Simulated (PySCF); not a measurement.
B3LYP has the VWN-RPA correlation part, as in Gaussian. 

## [Y(OH)3] (charge 0, multiplicity 1)

All values below come from PySCF with B3LYP-D3(BJ)/def2-TZVP // r2SCAN-D4/def2-SVP.

| Property | Value |
|---|---|
| HOMO | -7.60 eV |
| dipole moment | 0.00 D |
| HOMO–LUMO gap | 5.91 eV |
| LUMO | -1.69 eV |
| charge on the central atom (Mulliken) | 1.51 e |
| total energy | -266.1246 Ha |
| cost | roughly 40 core-seconds |

```xyz
7

Y      0.0289     0.1033    -0.1305
O      1.9701     0.3313    -0.6909
H      2.8847     0.4392    -0.9549
O     -1.0762    -1.4257    -0.8891
H     -1.5980    -2.1456    -1.2459
O     -0.8069     1.4064     1.1877
H     -1.1991     2.0215     1.8087
```
